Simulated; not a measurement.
Values are calculated unless marked as measured or tabulated.
Species: the zirconium ion Zr24+. Configuration: [Ne] 3s2 3p4. Code: a radial shooting solver on a logarithmic mesh with Libxc functionals. Model: scalar-relativistic Kohn-Sham, PBE, spin-unpolarised, spherical densities, finite nucleus; Fermi nuclear charge, rms radius 4.2694 fm.

Unscreened Slater integrals over Kohn-Sham orbitals (hartree). Empty in this configuration: 3d.

integral,value
"F0(3p,3p)",2.2787
"F2(3p,3p)",1.1508
"F0(3p,3s)",2.2455
"G1(3p,3s)",1.4631
"F0(3p,2p)",3.0223
"F2(3p,2p)",0.74693
"G0(3p,2p)",0.29753
"G2(3p,2p)",0.32513
"F0(3p,2s)",2.9350
"G1(3p,2s)",0.23504
"F0(3p,3d)",2.3820
"F2(3p,3d)",1.1538
"G1(3p,3d)",1.2456
"G3(3p,3d)",0.83049
"F0(3s,3s)",2.2190
"F0(3s,2p)",2.9114
"G1(3s,2p)",0.29259
"F0(3s,2s)",2.8506
"G0(3s,2s)",0.23306
"F0(3s,3d)",2.3455
"G2(3s,3d)",0.93693
"F0(2p,2p)",6.5086
"F2(2p,2p)",3.0905
"F0(2p,2s)",5.9644
"G1(2p,2s)",3.3975
"F0(2p,3d)",3.2522
"F2(2p,3d)",0.95256
"G1(2p,3d)",0.87140
"G3(2p,3d)",0.50181
"F0(2s,2s)",5.6191
"F0(2s,3d)",3.2135
"G2(2s,3d)",0.81466
"F0(3d,3d)",2.5573
"F2(3d,3d)",1.3185
"F4(3d,3d)",0.85214

Derived for the open shells (J is the average intra-shell exchange parameter used in DFT+U). 3p: J = F2/5 = 0.2302 hartree.

The run behind this took 0.07 s of wall time on one thread (processor not recorded).
